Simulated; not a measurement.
Task: All-electron atom: Th I in [Rn] 6d2 7s2. Method: scalar-relativistic Kohn-Sham, PBEsol, spin-polarised, spherical densities, finite nucleus; open shells are filled with parallel spins first (spin-orbit coupling, left out, can overturn this in heavy ions); Fermi nuclear charge, rms radius 5.7848 fm; computed with a radial shooting solver on a logarithmic mesh with Libxc functionals. Some entries of the table are withheld. Estimate them.

orbital,occ.,eigenvalue (eV),<1/r> (bohr^-1),r(max) (bohr)
1s down,1,-109874.3,117.9,0.008456
1s up,1,-109874.3,117.9,0.008456
2s up,1,-20377.54,27.77,0.04998
2s down,1,-20377.51,27.77,0.04998
2p up,3,-17068.21,23.48,0.04243
2p down,3,-17068.18,23.48,0.04243
3s up,1,-5107.433,10.26,0.1413
3s down,1,-5107.421,10.26,0.1413
3p up,3,-4182.879,9.043,0.1435
3p down,3,-4182.867,9.043,0.1435
3d up,5,-3350.012,8.412,0.1171
3d down,5,-3349.992,8.412,0.1171
4s up,1,-1283.614,4.468,0.3150
4s down,1,-1283.591,4.468,0.3150
4p up,3,-981.1120,3.953,0.3356
4p down,3,-981.0901,3.953,0.3356
4d up,5,-666.4174,3.570,0.3391
4d down,5,-666.3913,3.570,0.3391
4f up,7,-329.4086,3.221,0.2961
4f down,7,-329.3803,3.221,0.2961
5s up,1,-282.7960,1.995,0.6598
5s down,1,-282.7162,1.995,0.6598
5p up,3,-190.4655,1.725,0.7326
5p down,3,-190.3917,1.725,0.7326
5d up,5,-90.8347,1.421,0.8343
5d down,5,-90.7654,1.421,0.8344
6s up,1,-45.9626,0.8548,(1)
6s down,1,-45.6190,0.8594,(2)
6p up,3,(3),0.6853,1.681
6p down,3,(4),0.6919,1.672
7s up,1,-4.7383,0.3147,3.489
7s down,1,-3.9859,0.3027,3.563
6d up,2,-3.4746,0.4142,2.436
6d down,0,-2.5587,0.4060,2.422

Result: 
(1) 6s up r(max) (bohr): 1.413
(2) 6s down r(max) (bohr): 1.410
(3) 6p up eigenvalue (eV): -23.5864
(4) 6p down eigenvalue (eV): -22.9418

The run behind this took 0.24 s (wall time) on one thread (processor not recorded).
